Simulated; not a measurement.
**A barrier at the coupled-cluster level**

Start structure (CH8GeO, closed shell), relaxed at PBE0-D4/def2-TZVP:

```
11
angstrom
Ge -0.7716 1.5137 0.6478
O 0.5410 0.7672 1.5990
H -0.2687 1.8492 -0.7691
H -1.8712 0.4499 0.6168
H -1.2496 2.8006 1.3484
H 0.7825 -1.2984 -0.0875
C 0.4662 -1.7459 -1.0297
H 1.2927 1.3523 1.7127
H -0.5791 -2.0473 -0.9575
H 0.5786 -1.0203 -1.8360
H 1.0792 -2.6211 -1.2450
```

The step: GeH₄O ([OH][GeH3]) + CH₄ → CH₆Ge ([CH3][GeH3]) + H₂O; bonds formed: Ge1–C7, O2–H6; bonds broken: Ge1–O2, H6–C7. Program: an electronic-structure code. Basis: def2-TZVPP and def2-QZVPP. Cores are frozen in the correlated methods. Filled d shells of the heavier atoms are correlated. The def2 sets are not built for correlating such inner shells, so the correlated values are less sure here. Extrapolation: Hartree–Fock as exp(−7.88 √X), correlation as X^−2.97. Energies below are by CCSD(T) at an estimated basis limit (MP2 extrapolated from triple and quadruple zeta, plus CCSD(T) − MP2 in triple zeta).

Task: What are the electronic barrier and the energy of the step, from the start structure to the end structure? (An estimate is asked for; the value comes from the calculation.)

Result: By the calculation: Barrier 269.3 kJ/mol; step energy 30.8 kJ/mol (uphill); reverse barrier, their difference, 238.5 kJ/mol. Barrier and step energy count from the start structure, the reverse barrier from the end structure.

The saddle point: One imaginary mode of 1312i cm⁻¹.
| pair | start (Å) | saddle (Å) | end (Å) |
| --- | --- | --- | --- |
| Ge1–C7 | 3.87 | 2.37 | 1.95 |
| O2–H6 | 2.68 | 1.16 | 0.96 |
| Ge1–O2 | 1.78 | 2.04 | 3.64 |
| H6–C7 | 1.09 | 1.46 | 3.94 |

Zero-point energy (harmonic, PBE0-D4): ZPE is 216.3 kJ/mol at the start and 208.5 kJ/mol at the saddle, so the barrier goes from 269.3 to 261.5 kJ/mol.

No T1 diagnostic of these runs exceeds 0.013.

Labels in which every atom is bracketed show which atoms are joined, not bond orders.

For scale, one of the runs: CCSD(T)/def2-TZVPP, 222 basis functions, launched by `dft run in.yaml --threads 4 --pin off --events-out ev --progress --plain --max-ram 9574MiB`. Hardware: 4 CPU threads of an Arm Neoverse V2, shared host. Wall time 70 s; peak host memory 3.6 GiB.
